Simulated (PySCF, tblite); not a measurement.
Isomers of C3H8O3Si. Level: GFN2-xTB in tblite, geometry and Hessian alike; calculated harmonic values, unscaled, isolated species. The method is semi-empirical: single wavenumbers can be off by several per cent or more. Modes of hydrogen on silicon can be 10 to 20 % off. One conformer each.

Electronic energies: PBE0/pcSseg-1 single points on the GFN2-xTB geometries (PySCF, gas phase).

| SMILES | electronic energy, lowest = 0 (kJ/mol) |
| --- | --- |
| CO[SiH](C=O)OC | 252.6 |
| O[Si](O)(O)C1CC1 | 0.0 |
| O[SiH]1OCCCO1 | 13.9 |
| CO[SiH2]OCC=O | 243.2 |
| CC(=O)OCO[SiH3] | 240.3 |

**Question.** How do GFN2-xTB zero-point energies change the relative energies?

**Answer.** 
| SMILES | ZPE (kJ/mol) | of it from modes above 1550 cm⁻¹ | electronic (kJ/mol) | with ZPE, lowest = 0 (kJ/mol) | lowest mode (cm⁻¹) | rings |
| --- | --- | --- | --- | --- | --- | --- |
| O[Si](O)(O)C1CC1 | 295.4 | 158.4 | 0.0 | 0.0 | 21 | 1 |
| O[SiH]1OCCCO1 | 300.7 | 141.6 | 13.9 | 19.2 | 113 | 1 |
| CC(=O)OCO[SiH3] | 279.5 | 141.3 | 240.3 | 224.4 | 10 | 0 |
| CO[SiH2]OCC=O | 280.8 | 142.7 | 243.2 | 228.6 | 22 | 0 |
| CO[SiH](C=O)OC | 286.1 | 147.1 | 252.6 | 243.2 | 71 | 0 |

The zero-point energies span 21.2 kJ/mol, from `CC(=O)OCO[SiH3]` to `O[SiH]1OCCCO1`. The order is unchanged.

**Question.** And how do the electronic energies of GFN2-xTB itself compare?

**Answer.** `O[Si](O)(O)C1CC1` 110.3; `O[SiH]1OCCCO1` 0.0; `CC(=O)OCO[SiH3]` 217.4; `CO[SiH2]OCC=O` 228.7; `CO[SiH](C=O)OC` 292.5 kJ/mol, lowest = 0. Against the energies above, taken from the same isomer `O[Si](O)(O)C1CC1`, the largest difference is 133.2 kJ/mol.

Wall-clock times with 15 atoms in the input: PBE0/pcSseg-1 NMR shielding in PySCF (5 runs), 9.9 to 47 s each. They ran on one thread of various AMD EPYC, Arm Neoverse and Intel Xeon processors. The hosts were shared with other jobs.
